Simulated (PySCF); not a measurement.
**Spinor energies of Cm(65+) (curium, charge +65)**

Start: [Ar] 3d10 4s2 4p1; 4p3/2 filled at m_j = +3/2. Calculated with PySCF 2.14 in an uncontracted even-tempered set (15 s from 12 bohr⁻², ratio 2.8; 14 p from 16 bohr⁻², ratio 2.8; 8 d from 29 bohr⁻², ratio 2.8; 4 f from 64 bohr⁻², ratio 3): generalised Hartree-Fock with the X2C-1e Hamiltonian and a Gaussian nucleus; one run each with spin-orbit coupling (SO) screened by Boettger's factors, then bare. This is a chosen level, not necessarily the ground level.

| spinor shell | electrons | ε, screened SO (eV) | ε, bare SO (eV) | weight of nominal j (bare SO) | rms radius, bare SO (bohr) |
| --- | --- | --- | --- | --- | --- |
| 1s1/2 | 2 | -133178.3 | -133173.1 | 1.000 | 0.0143 |
| 2s1/2 | 2 | -28809.3 | -28807.7 | 1.000 | 0.0578 |
| 2p1/2 | 2 | -27958.0 | -28061.9 | 1.000 | 0.0481 |
| 2p3/2 | 4 | -23200.7 | -23176.6 | 1.000 | 0.0583 |
| 3s1/2 | 2 | -10295.5 | -10295.0 | 1.000 | 0.146 |
| 3p1/2 | 2 | -9920.6 | -9945.3 | 1.000 | 0.138 |
| 3p3/2 | 4 | -8751.9 | -8745.9 | 1.000 | 0.156 |
| 3d3/2 | 4 | -8200.0 | -8217.4 | 1.000 | 0.134 |
| 3d5/2 | 6 | -7965.6 | -7955.2 | 1.000 | 0.139 |
| 4s1/2 | 2 | -4999.5 | -4999.4 | 1.000 | 0.303 |
| 4p3/2 | 1 | -4474.7 | -4472.6 | 1.000 | 0.309 |

```tsv
quantity	screened SO	bare SO
E (hartree)	-27549.90977	-27555.58074
M_J	3/2	3/2
⟨J²⟩	3.750	3.750
⟨L²⟩	2.197	2.209
⟨S²⟩	0.947	0.959
```

Each row is a mean over spinors that exchange with the open shell spreads, by up to 18.452 eV (4s1/2).

Breit and QED terms are absent; they matter most for the inner s and p1/2 levels.

Densities and radii are taken from the X2C orbitals without a picture-change correction, which distorts them close to the nucleus.
